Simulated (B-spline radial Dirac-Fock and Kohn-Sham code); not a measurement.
The computed values come from a B-spline atomic structure program: Dirac-Fock energy differences between relaxed states, corrected for Breit and QED terms. Free atoms and ions in their tabulated ground configurations, energies from the vacuum level.

Question: Order these levels by binding energy, lowest first.
A. Sb²⁺ 4s
B. Ti⁶⁺ 3p
C. Ba²⁺ 4d3/2
D. Cs 4s
E. Pu 5p3/2
F. Ge 3p1/2

Answer: C (113.9 eV), F (136.8 eV), B (142.0 eV), A (190.4 eV), E (226.7 eV), D (246.8 eV).
